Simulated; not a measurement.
Results of a calculation; reference values are marked as such.
Zr III, 38 electrons, occupied as [Kr] 4d(3/2: 1, 5/2: 0) 5p(1/2: 1, 3/2: 0) (not the ground configuration). Level of theory: Dirac Kohn-Sham, PBE, spin-unpolarised, spherical densities, finite nucleus; Fermi nuclear charge, rms radius 4.2694 fm (a radial shooting solver on a logarithmic mesh with Libxc functionals).

Normalised radial functions P(r) = r R(r) (large component), r in bohr:

r,3d3/2,4d3/2
0.003007,0.0001,0.0000
0.004011,0.0001,0.0000
0.00535,0.0003,0.0001
0.007192,0.0006,0.0002
0.009593,0.0013,0.0004
0.01279,0.0027,0.0008
0.01707,0.0060,0.0017
0.02294,0.0131,0.0037
0.0306,0.0278,0.0079
0.04081,0.0572,0.0162
0.05444,0.1135,0.0321
0.07319,0.2187,0.0617
0.09761,0.3892,0.1092
0.1302,0.6411,0.1781
0.1736,0.9594,0.2611
0.2335,1.2850,0.3343
0.3114,1.4812,0.3478
0.4153,1.4445,0.2555
0.5539,1.1589,0.0388
0.7447,0.7268,-0.2738
0.9933,0.3490,-0.5727
1.325,0.1186,-0.7525
1.767,0.0258,-0.7430
2.376,0.0029,-0.5678
3.169,0.0002,-0.3382
4.226,0.0000,-0.1466
5.637,0.0000,-0.0409
7.578,0.0000,-0.0060
10.11,0.0000,-0.0004

3d3/2: eigenvalue -195.60 eV, 0 radial nodes, <r> = 0.450 bohr, 90 % of the charge inside 0.725 bohr. 4d3/2: eigenvalue -20.718 eV, 1 radial node at r = 0.577 bohr, <r> = 1.89 bohr, 90 % of the charge inside 2.96 bohr.

The run behind this needed 0.13 s of wall time on one thread (processor not recorded).
